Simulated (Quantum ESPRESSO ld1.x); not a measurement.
The numbers below are computed, except where a source is named.
All-electron atom: Bk+ in [Rn] 5f9 7s1 (the NIST ground configuration). Level of theory: Dirac Kohn-Sham, relativistic LDA (MacDonald-Vosko exchange, VWN5 correlation), spin-unpolarised, spherical densities, point nucleus; open shells fill j = l - 1/2 first (ld1.x of Quantum ESPRESSO 7.5).

Unscreened Slater integrals over Kohn-Sham orbitals (hartree). Large and small components are both included.

integral,value
"F0(5f7/2,5f7/2)",0.72639
"F2(5f7/2,5f7/2)",0.35101
"F4(5f7/2,5f7/2)",0.22638
"F6(5f7/2,5f7/2)",0.16526
"F0(5f7/2,7s1/2)",0.31498
"G3(5f7/2,7s1/2)",0.021013
"F0(5f7/2,5f5/2)",0.73994
"F2(5f7/2,5f5/2)",0.35843
"F4(5f7/2,5f5/2)",0.23145
"G2(5f7/2,5f5/2)",0.35790
"G4(5f7/2,5f5/2)",0.23118
"G6(5f7/2,5f5/2)",0.16889
"F0(5f7/2,6p3/2)",0.57432
"F2(5f7/2,6p3/2)",0.24832
"G2(5f7/2,6p3/2)",0.16602
"G4(5f7/2,6p3/2)",0.12077
"F0(7s1/2,7s1/2)",0.25042
"F0(7s1/2,5f5/2)",0.31614
"G3(7s1/2,5f5/2)",0.019178
"F0(7s1/2,6p3/2)",0.30465
"G1(7s1/2,6p3/2)",0.039501
"F0(5f5/2,5f5/2)",0.75413
"F2(5f5/2,5f5/2)",0.36656
"F4(5f5/2,5f5/2)",0.23709
"F0(5f5/2,6p3/2)",0.58066
"F2(5f5/2,6p3/2)",0.24673
"G2(5f5/2,6p3/2)",0.15919
"G4(5f5/2,6p3/2)",0.11672
"F0(6p3/2,6p3/2)",0.50949
"F2(6p3/2,6p3/2)",0.27684

Run time: the calculation behind this needed 1 s (wall time) on one thread (processor not recorded).
